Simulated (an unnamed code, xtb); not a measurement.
**Two isomers of C2H4ClSi−**

Structure X: `C/C=[Si-]/Cl`, a singlet. Structure Y: `Cl[Si-]1CC1`, a singlet. Both are isolated ions in the gas phase, relaxed with PBE0-D3(BJ)/def2-SVPD.

Energies in hartree; the thermal terms are from PBE0-D3(BJ)/def2-SVPD harmonic frequencies (ideal gas, rigid rotor, one conformer each, 200 K, 1 atm) and include the zero-point energy:

```
                               X           Y
E, CCSD(T)/def2-SVPD  −826.844939  −826.845772
    E, MP2/def2-SVPD  −826.775776  −826.779102
  E, MP2/def2-TZVPPD  −827.222142  −827.228050
   zero-point energy     0.053356     0.053255
        H(200 K) − E     0.057163     0.056686
        G(200 K) − E     0.035208     0.035488
```

Problem. Correct the CCSD(T) difference for the basis set by the MP2 change, then work out ΔE, ΔE₀, ΔH and ΔG for X → Y in kJ/mol (1 Eh = 2625.50 kJ/mol) and the equilibrium ratio [Y]/[X].

Solution. 1. Differences Y − X: CCSD(T) −0.000833, MP2 in the small set −0.003326, MP2 in the large set −0.005908 Eh.
2. ΔE = −0.000833 + (−0.005908 − (−0.003326)) = −0.003415 Eh = −8.97 kJ/mol.
3. ΔE₀ = ΔE + ΔZPE = −0.003415 + (−0.000101) Eh = −9.23 kJ/mol.
4. ΔH = ΔE + (−0.000477) Eh = −10.22 kJ/mol.
5. ΔG = ΔE + (+0.000280) Eh = −8.23 kJ/mol, so ΔS = (ΔH − ΔG)/T = −9.9 J/(mol K).
6. kT = 0.6334 mEh, so K = [Y]/[X] = exp(−ΔG/kT) = exp(+4.95) ≈ 140.

The sums favour Y, but ΔE leans on the basis-set step (CCSD(T) alone has the other sign or is under 1 kcal/mol), so the order isn't settled. An error of 4 kJ/mol in ΔG would change K by a factor of 11. Mirror images and further conformers aren't counted.

As drawn, Y has 2 C–Si in place of 1 C=Si. Structure X has no ring, Y a 3-membered ring.

Other levels gave ΔE = −4.3 (GFN2-xTB); −132.6 (HF/STO-3G, GFN2-xTB geometries); −21.0 (r2SCAN-D4/def2-SVPD, GFN2-xTB geometries); −21.7 (PBE0-D3(BJ)/def2-SVPD); −4.4 (HF/def2-SVPD); −8.7 (MP2/def2-SVPD); −2.2 (CCSD(T)/def2-SVPD) kJ/mol. The correlated steps freeze 12 core orbitals. Programs: unnamed code, xtb 6.7.1.

Wall times with 8 atoms in the input: unnamed code (12 runs), 0.1 to 96 s each. They ran on 2 threads of Arm Neoverse V2. The times give a sense of scale. The hosts were shared, and the unnamed code was a development build.
